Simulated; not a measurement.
Values are calculated unless marked as measured or tabulated.
All-electron atom: Md17+ in [Hg] 5f4. Code: a radial shooting solver on a logarithmic mesh with Libxc functionals. Model: Dirac Kohn-Sham, PBE, spin-unpolarised, spherical densities, point nucleus; open shells are shared between the two j in proportion to 2j + 1.

Spin-orbit splittings of the eigenvalues, e(l+1/2) - e(l-1/2), with zeta = 2 splitting/(2l+1) and mean radii in bohr:

shell  occ.  splitting (eV)  zeta (eV)  <r> j=l-1/2  <r> j=l+1/2
2p        6            6170       4113      0.03875      0.05031
3p        6            1457      971.2       0.1188       0.1394
3d       10           277.0      110.8       0.1195       0.1254
4p        6           398.4      265.6       0.2709       0.3099
4d       10           70.26      28.10       0.3031       0.3141
4f       14           19.71      5.633       0.2958       0.3011
5p        6           108.3      72.17       0.5644       0.6384
5d       10           17.06      6.824       0.6807       0.7022
5f        4           3.665      1.047       0.8022       0.8128

The calculation behind this took 0.21 s (wall time) on one thread (processor not recorded).
